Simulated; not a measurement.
Coulomb parameter of the 5f shell of neutral berkelium in the model configuration [Rn] 5f7 7s2 7p2, as a second difference U = [E(n + 0.25) + E(n - 0.25) - 2 E(n)] / (0.25)^2 with all orbitals relaxed. "Bare": the charge of the atom changes with n. "Screened": the 7p shell takes up the change at fixed total charge, which measures U(5f,5f) + U(7p,7p) - 2 U(5f,7p). Calculated with a radial shooting solver on a logarithmic mesh with Libxc functionals: scalar-relativistic Kohn-Sham, PBE, spin-unpolarised, spherical densities, finite nucleus; Fermi nuclear charge, rms radius 5.82 fm (estimated from 0.836 A^(1/3) + 0.57 fm).

| case | configuration | E - E(n) (eV) |
|---|---|---|
| start | [Rn] 5f7 7s2 7p2 | 0.000 |
| bare +0.25 | [Rn] 5f7.25 7s2 7p2 | -3.973 |
| bare -0.25 | [Rn] 5f6.75 7s2 7p2 | 4.736 |
| screened +0.25 | [Rn] 5f7.25 7s2 7p1.75 | -3.443 |
| screened -0.25 | [Rn] 5f6.75 7s2 7p2.25 | 3.843 |

U(bare) = 12.210 eV, U(screened by 7p) = 6.396 eV, against the Slater integral F0(5f,5f) = 21.982 eV with frozen orbitals. The step up makes a negative ion, whose loosely bound charge lowers the bare value.

Cost: 5 timed runs behind this took 0.14 to 0.16 s of wall time each (median 0.16 s), on one thread (processor not recorded).
